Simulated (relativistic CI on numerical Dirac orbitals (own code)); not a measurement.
**Sensitivity of the levels of Rn70+ to α and to the nuclear radius**

Computed by Dirac-Coulomb-Breit CI, KLI orbitals optimised for each configuration, derivatives by finite differences, unscaled Slater integrals, QED left out (own radial code, finite nucleus).

CI space (outside the closed core [Ne]): 3s2 3p4, 3s2 3p3 3d, 3s 3p5, 3p6, 3s 3p4 3d, 3s 3p3 3d2. Double excitations out of closed p, d and f shells are left out; levels of such configurations are missing from the list, as are those of other unlisted configurations, and high levels can miss mixing partners.

With x = (α/α₀)² − 1 an excitation energy changes as ω = ω₀ + qx; K = 2q/ω₀ is the relative enhancement. Terms are leading LS components, so labels can repeat. The field-shift factor is F = δν/δ⟨r²⟩ for the transition from the lowest level.

Lowest level 3s2 3p4 3P_2.

```csv
Level,ω₀ (cm⁻¹),q (cm⁻¹),K,F (GHz/fm²)
3s2 3p4 1S_0,213365,13320,0.125,5.49
3s2 3p3 3d 3D°_2,2298654,193300,0.168,57.1
3s2 3p3 3d 3P°_0,2386889,209500,0.176,55.8
3s2 3p3 3d 3D°_1,2388909,206500,0.173,33.8
3s2 3p3 3d 3F°_3,2389480,193400,0.162,65
3s2 3p3 3d 3F°_4,3633604,1.522e+06,0.838,132
3s2 3p3 3d 3D°_2,3717385,1.559e+06,0.839,57.3
3s2 3p3 3d 3D°_3,3897618,1.552e+06,0.796,112
3s2 3p3 3d 3D°_1,4012018,1.569e+06,0.782,106
3s2 3p4 3P_1,5867851,7.858e+06,2.68,-2420
3s2 3p4 1D_2,5959326,7.847e+06,2.63,-2430
3s 3p5 3P°_2,7782041,8.424e+06,2.16,-22000
3s 3p5 1P°_1,7945147,8.218e+06,2.07,-11700
```

At this charge energies of transitions that change n are usually good to better than 1 %, and those within a shell (Δn = 0) to a few per cent.
